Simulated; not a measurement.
Program: an electronic-structure code. Geometries: PBE0-D4/def2-TZVP. ΔE: electronic, gas phase. CBS: MP2 limit from def2 TZ/QZ plus the TZ coupled-cluster correction, frozen cores. This one scheme is used for every species. Functionals use def2-TZVPP. B3LYP here is the variant with VWN-RPA as its local correlation; programs differ in this. One conformer a species, not always the lowest.

Consider the formal exchange of groups at a B–O bond: `C=COBO` + `C#CN` → `NBO` + `C#COC=C`.

| level | ΔE (kJ/mol) | difference from CCSD(T)/CBS |
| --- | --- | --- |
| r2SCAN-D4 | 43.1 | -0.4 |
| B3LYP-D4 | 42.9 | -0.6 |
| ωB97X-V | 43.5 | 0.0 |
| ωB97M-V | 43.6 | 0.1 |
| B2PLYP | 43.5 | 0.0 |
| PBE | 40.0 | -3.5 |
| r2SCAN | 43.1 | -0.4 |
| PBE0 | 43.3 | -0.2 |
| MP2/def2-TZVPP | 42.6 | -0.9 |
| SCS-MP2/def2-TZVPP | 43.2 | -0.3 |
| CCSD(T)/def2-TZVPP | 43.7 | 0.2 |
| MP2/def2-QZVPP | 42.6 | -0.9 |
| SCS-MP2/def2-QZVPP | 43.3 | -0.2 |
| HF/CBS(def2) | 52.5 | 9.0 |
| MP2/CBS(def2) | 42.5 | -1.0 |
| CCSD/CBS(def2) | 45.3 | 1.8 |
| CCSD(T)/CBS | 43.5 | 0 |

Largest T1 diagnostic among the species: 0.013.

From PBE to PBE0 (25 % exact exchange), in def2-TZVPP and without D4, ΔE moves by +3.3 kJ/mol. In def2-TZVPP, CCSD(T) changes the Hartree–Fock value by −8.6 kJ/mol (the triples alone add −1.8 kJ/mol) and MP2 changes it by −9.7 kJ/mol.

CCSD(T)/CBS has its own doubt, a few kJ/mol and more with outer-core shells, so smaller differences from it don't rank the levels.

Wall times of runs on species here (6 to 10 atoms): PBE0-D4/def2-TZVPP single point (4 runs), 0.6 to 3.2 s each on 2 threads; CCSD(T)/def2-QZVPP single point (2 runs), 6.5 s to 2.9 min each on 2 threads, plus one NVIDIA H100 GPU for one of the runs. The processor was Arm Neoverse V2 (where recorded). Some hosts and some GPUs were shared with other jobs. The program was a development build.
